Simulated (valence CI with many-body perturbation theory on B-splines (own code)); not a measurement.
# Ac76+: calculated level list

Computed by relativistic CI+MBPT: three valence electrons over a frozen Dirac-Fock core [Ne], a basis of 11 s, 11 p, 9 d, 7 f, 5 g, 2 h, 1 i functions for each j, with the one-electron correlation potential Σ1, the two-electron term Σ2, the three-electron term Σ3, Breit, model QED; selected CI, second order for the rest (own B-spline code, finite nucleus).

The last digits are not significant, and no measured levels were compared; by estimate large intervals hold to a few tenths of a per cent, small ones and those within an open d or f shell to about a per cent.

Levels 1 to 45 of 70, with energies above the lowest level, (3s^2 3p1/2) J=1/2. "Leading %" is the weight of the configuration and term that name the level; weights of strongly mixed levels are sums over their largest components and can fall short. In the jj column 3d3/2^4 stands for four electrons in 3d with j = 3/2. Lifetimes count E1, E2, E3, M1 and M2 decay at the calculated energies, and are blank where another channel may lead or the interval is too uncertain; long ones can be off by a factor of two.

| No. | Configuration | Term | J | E (eV) | Leading % | g | Lifetime | Leading jj |
| --- | --- | --- | --- | --- | --- | --- | --- | --- |
| 1 | 3s²3p | ²P° | 1/2 | 0.0 | 100 | 0.636 |  | 3s^2 3p1/2 (100 %) |
| 2 | 3s3p² | ⁴P | 1/2 | 229.1 | 49 | 2.038 | 15.0 ps | 3s 3p1/2^2 (100 %) |
| 3 | 3s²3p | ²P° | 3/2 | 893.1 | 99 | 1.313 | 136 ps | 3s^2 3p3/2 (99 %) |
| 4 | 3s3p² | ⁴P | 3/2 | 1081.8 | 87 | 1.601 | 11.4 ps | 3s 3p1/2 3p3/2 (99 %) |
| 5 | 3s3p² | ²D | 5/2 | 1105.6 | 64 | 1.318 | 39.3 ps | 3s 3p1/2 3p3/2 (99 %) |
| 6 | 3s3p² | ²D | 3/2 | 1128.3 | 41 | 0.967 | 337 fs | 3s 3p1/2 3p3/2 (73 %) |
| 7 | 3s3p² | ²P | 1/2 | 1144.2 | 68 | 1.286 | 65.7 fs | 3s 3p1/2 3p3/2 (100 %) |
| 8 | 3s²3d | ²D | 3/2 | 1193.3 | 72 | 0.834 | 48.0 fs | 3s^2 3d3/2 (72 %) |
| 9 | 3s3p3d | ⁴F° | 3/2 | 1344.2 | 54 | 0.716 | 3.47 ps | 3s 3p1/2 3d3/2 (80 %) |
| 10 | 3p³ | ²P° | 3/2 | 1363.9 | 29 | 1.054 | 485 fs | 3p1/2^2 3p3/2 (60 %) |
| 11 | 3s²3d | ²D | 5/2 | 1370.3 | 98 | 1.183 | 1.37 ps | 3s^2 3d5/2 (98 %) |
| 12 | 3s3p3d | ⁴F° | 5/2 | 1371.5 | 38 | 1.002 | 22.0 ps | 3s 3p1/2 3d3/2 (99 %) |
| 13 | 3s3p3d | ⁴D° | 1/2 | 1406.6 | 54 | 0.410 | 85.4 fs | 3s 3p1/2 3d3/2 (100 %) |
| 14 | 3s3p3d | ⁴D° | 3/2 | 1420.1 | 26 | 1.260 | 49.8 fs | 3s 3p1/2 3d3/2 (80 %) |
| 15 | 3s3p3d | ⁴P° | 5/2 | 1563.7 | 38 | 1.343 | 1.43 ps | 3s 3p1/2 3d5/2 (100 %) |
| 16 | 3s3p3d | ²F° | 7/2 | 1583.4 | 39 | 1.223 | 1.71 ps | 3s 3p1/2 3d5/2 (100 %) |
| 17 | 3s3p3d | ²F° | 5/2 | 1596.0 | 50 | 1.028 | 1.54 ps | 3s 3p1/2 3d5/2 (99 %) |
| 18 | 3s3p3d | ²P° | 3/2 | 1600.5 | 38 | 1.112 | 675 fs | 3s 3p1/2 3d5/2 (96 %) |
| 19 | 3p²3d | ²D | 3/2 | 1623.9 | 43 | 0.773 | 4.26 ps | 3p1/2^2 3d3/2 (99 %) |
| 20 | 3p²3d | ²D | 5/2 | 1837.1 | 36 | 1.183 | 1.34 ps | 3p1/2^2 3d5/2 (99 %) |
| 21 | 3s3p² | ⁴P | 5/2 | 1988.7 | 64 | 1.434 | 274 fs | 3s 3p3/2^2 (100 %) |
| 22 | 3s3p² | ²S | 1/2 | 2036.8 | 67 | 1.941 | 90.5 fs | 3s 3p3/2^2 (99 %) |
| 23 | 3s3p² | ²P | 3/2 | 2045.8 | 58 | 1.183 | 44.5 fs | 3s 3p3/2^2 (99 %) |
| 24 | 3p³ | ²D° | 5/2 | 2232.8 | 55 | 1.185 | 185 fs | 3p1/2 3p3/2^2 (55 %) |
| 25 | 3p³ | ⁴S° | 3/2 | 2242.9 | 47 | 1.423 | 66.8 fs | 3p1/2 3p3/2^2 (85 %) |
| 26 | 3p³ | ²P° | 1/2 | 2262.3 | 43 | 1.482 | 88.5 fs | 3s 3p3/2 3d3/2 (56 %) |
| 27 | 3s3p3d | ⁴D° | 3/2 | 2265.6 | 42 | 1.251 | 71.7 fs | 3s 3p3/2 3d3/2 (91 %) |
| 28 | 3s3p3d | ⁴P° | 1/2 | 2269.6 | 39 | 1.318 | 95.8 fs | 3s 3p3/2 3d3/2 (63 %) |
| 29 | 3s3p3d | ²F° | 7/2 | 2274.1 | 45 | 1.199 | 119 fs | 3s 3p3/2 3d3/2 (98 %) |
| 30 | 3p³ | ²D° | 5/2 | 2275.7 | 29 | 1.163 | 57.4 fs | 3s 3p3/2 3d3/2 (69 %) |
| 31 | 3s3p3d | ²D° | 3/2 | 2312.7 | 57 | 0.994 | 40.4 fs | 3s 3p3/2 3d3/2 (92 %) |
| 32 | 3s3p3d | ²F° | 5/2 | 2326.3 | 59 | 0.979 | 34.5 fs | 3s 3p3/2 3d3/2 (86 %) |
| 33 | 3s3p3d | ²P° | 1/2 | 2335.7 | 56 | 0.613 | 31.6 fs | 3s 3p3/2 3d3/2 (80 %) |
| 34 | 3s3p3d | ⁴F° | 9/2 | 2430.9 | 100 | 1.313 | 302 ps | 3s 3p3/2 3d5/2 (100 %) |
| 35 | 3s3p3d | ²D° | 5/2 | 2458.8 | 45 | 1.337 | 351 fs | 3s 3p3/2 3d5/2 (99 %) |
| 36 | 3s3p3d | ²F° | 7/2 | 2468.4 | 46 | 1.259 | 717 fs | 3s 3p3/2 3d5/2 (98 %) |
| 37 | 3s3p3d | ²D° | 3/2 | 2474.2 | 44 | 1.130 | 410 fs | 3s 3p3/2 3d5/2 (97 %) |
| 38 | 3p²3d | ²F | 5/2 | 2481.5 | 46 | 0.944 | 176 fs | 3p1/2 3p3/2 3d3/2 (89 %) |
| 39 | 3p²3d | ⁴F | 3/2 | 2492.4 | 41 | 0.881 | 101 fs | 3p1/2 3p3/2 3d3/2 (98 %) |
| 40 | 3s3p3d | ²F° | 7/2 | 2494.6 | 70 | 1.188 | 73.4 fs | 3s 3p3/2 3d5/2 (100 %) |
| 41 | 3p²3d | ⁴D | 1/2 | 2496.3 | 80 | 0.168 | 87.7 fs | 3p1/2 3p3/2 3d3/2 (100 %) |
| 42 | 3p²3d | ²G | 7/2 | 2502.9 | 56 | 1.000 | 102 fs | 3p1/2 3p3/2 3d3/2 (98 %) |
| 43 | 3s3p3d | ²P° | 1/2 | 2504.1 | 82 | 0.736 | 599 fs | 3s 3p3/2 3d5/2 (97 %) |
| 44 | 3s3p3d | ²P° | 3/2 | 2518.9 | 73 | 1.292 | 67.3 fs | 3s 3p3/2 3d5/2 (99 %) |
| 45 | 3s3p3d | ²D° | 5/2 | 2521.2 | 61 | 1.111 | 69.7 fs | 3s 3p3/2 3d5/2 (97 %) |

The ionisation energy to 3s² ¹S0 of the next ion comes out as 10666 eV (NIST: 10660 ± 110 eV (theoretical)). All 70 levels together are meant to be complete up to 2857.9 eV.

The run behind this needed 65 s on one thread of Intel Xeon 6975P-C (Granite Rapids). The host was shared with other jobs, which can slow a run.
